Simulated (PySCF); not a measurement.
Isomers of CH7BN2. Isolated molecules, 0 K electronic values unless said otherwise. One relaxed conformer stands for each flexible species; it need not be the lowest. Strings in code marks are SMILES.

Computed with PBE-D3(BJ)/def2-TZVP // B3LYP-D3(BJ)/def2-TZVP (PySCF). Delta-SCF ions had no search for a lower state. 

```csv
species,vertical ionisation energy (Delta-SCF) (eV),HOMO (eV),LUMO (eV)
`NBCN`,8.68,___,-0.41
`BC(N)N`,___,-5.44,-2.38
`CNBN` (C–N–B–N torsion 180°),8.37,-5.10,–
`BNCN`,9.34,-5.83,-0.75
```

Q: What belongs in the gaps?

A: 
- `NBCN`, HOMO (eV): -4.97
- `BC(N)N`, vertical ionisation energy (Delta-SCF) (eV): 8.83
